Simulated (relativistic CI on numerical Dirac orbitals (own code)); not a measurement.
Inner-shell lines of Sg76+

Method of calculation: Dirac-Coulomb-Breit CI, orbitals from a KLI potential per configuration, model QED, valence Slater integrals scaled by 0.9 (own radial code, finite nucleus).

Configuration list (outside the closed core 1s2 2p6 3s2 3p6 3d10): 2s2.4s2, 2s.4s2.4p, 2s.4s2.5p, 2s.4s.4p.5p, 2s2.4s.4p, 2s.4s.4p2. Levels of other configurations are missing.

The table holds the strongest lines. The upper levels have an inner-shell vacancy. Auger decay, open to those above the ionisation limit, is not computed, and radiative decays to configurations outside the model are missing too. Absolute energies can be off by a few tenths of a per cent, and at this charge the scaling can make term splittings too narrow, so close lines can change order. LS names give the leading component, which can be well under half, for lower levels too. Brackets number the levels in order of energy.

```csv
λ (Å),Upper,Lower,A (s⁻¹),gA (s⁻¹)
0.393071,2s.4s.4p2 5P_2 [12],2s2.4s.4p 3P°_2 [4],3.65e+14,1.82e+15
0.393058,2s.4s.4p2 5P_1 [8],2s2.4s.4p 3P°_1 [3],7.39e+14,2.22e+15
0.393004,2s.4s2.4p 3P°_1 [6],2s2.4s2 1S_0 [1],7.61e+14,2.28e+15
0.39295,2s.4s.4p2 3P_1 [13],2s2.4s.4p 3P°_2 [4],6.55e+14,1.97e+15
0.392926,2s.4s.4p2 1P_1 [17],2s2.4s.4p 1P°_1 [5],6.91e+14,2.07e+15
0.392895,2s.4s.4p2 3D_3 [14],2s2.4s.4p 3P°_2 [4],7.45e+14,5.22e+15
0.392893,2s.4s.4p2 5P_1 [8],2s2.4s.4p 3P°_0 [2],3.78e+14,1.13e+15
0.392842,2s.4s.4p2 3P_0 [9],2s2.4s.4p 3P°_1 [3],1.07e+15,1.07e+15
0.392841,2s.4s.4p2 1D_2 [18],2s2.4s.4p 1P°_1 [5],5.94e+14,2.97e+15
0.392758,2s.4s.4p2 3D_2 [15],2s2.4s.4p 3P°_2 [4],3.39e+14,1.69e+15
0.384362,2s.4s.4p2 3P_1 [13],2s2.4s.4p 3P°_0 [2],4.66e+14,1.40e+15
0.384336,2s.4s.4p2 3D_2 [15],2s2.4s.4p 3P°_1 [3],5.77e+14,2.88e+15
0.384297,2s.4s.4p2 5P_3 [20],2s2.4s.4p 3P°_2 [4],1.67e+14,1.17e+15
0.384261,2s.4s2.4p 1P°_1 [11],2s2.4s2 1S_0 [1],6.13e+14,1.84e+15
0.384186,2s.4s.4p2 1P_1 [17],2s2.4s.4p 3P°_1 [3],4.39e+14,1.32e+15
0.384177,2s.4s.4p2 1P_1 [23],2s2.4s.4p 1P°_1 [5],7.83e+14,2.35e+15
0.384156,2s.4s.4p2 3P_2 [21],2s2.4s.4p 3P°_2 [4],7.84e+14,3.92e+15
0.38395,2s.4s.4p2 3S_1 [22],2s2.4s.4p 3P°_2 [4],3.83e+14,1.15e+15
0.362336,2s.4s.4p.5p 3D_2 [30],2s2.4s.4p 3P°_1 [3],3.29e+14,1.64e+15
0.36229,2s.4s.4p.5p 5D_1 [29],2s2.4s.4p 3P°_0 [2],2.79e+14,8.36e+14
0.362159,2s.4s.4p.5p 3D_1 [32],2s2.4s.4p 3P°_1 [3],2.71e+14,8.13e+14
0.362146,2s.4s.4p.5p 5P_2 [44],2s2.4s.4p 3P°_2 [4],1.53e+14,7.63e+14
0.362138,2s.4s2.5p 3P°_1 [26],2s2.4s2 1S_0 [1],3.38e+14,1.02e+15
0.36213,2s.4s.4p.5p 3D_3 [45],2s2.4s.4p 3P°_2 [4],3.37e+14,2.36e+15
0.3621,2s.4s.4p.5p 3D_1 [49],2s2.4s.4p 1P°_1 [5],2.61e+14,7.84e+14
0.362034,2s.4s.4p.5p 3D_2 [51],2s2.4s.4p 1P°_1 [5],3.00e+14,1.50e+15
0.362033,2s.4s.4p.5p 3P_1 [46],2s2.4s.4p 3P°_2 [4],3.03e+14,9.08e+14
0.362011,2s.4s.4p.5p 3D_2 [47],2s2.4s.4p 3P°_2 [4],1.70e+14,8.52e+14
0.358737,2s.4s.4p.5p 3D_2 [39],2s2.4s.4p 3P°_1 [3],1.78e+14,8.90e+14
0.358725,2s.4s.4p.5p 3D_1 [40],2s2.4s.4p 3P°_1 [3],2.63e+14,7.88e+14
0.358703,2s.4s.4p.5p 3D_1 [37],2s2.4s.4p 3P°_0 [2],2.86e+14,8.57e+14
0.358602,2s.4s2.5p 1P°_1 [35],2s2.4s2 1S_0 [1],2.97e+14,8.91e+14
0.358594,2s.4s.4p.5p 3D_3 [54],2s2.4s.4p 3P°_2 [4],2.01e+14,1.41e+15
0.358589,2s.4s.4p.5p 3D_2 [60],2s2.4s.4p 1P°_1 [5],1.72e+14,8.58e+14
0.358562,2s.4s.4p.5p 3P_1 [55],2s2.4s.4p 3P°_2 [4],2.86e+14,8.59e+14
```

Cost: the run behind this took 0.23 s on one thread (processor not recorded).
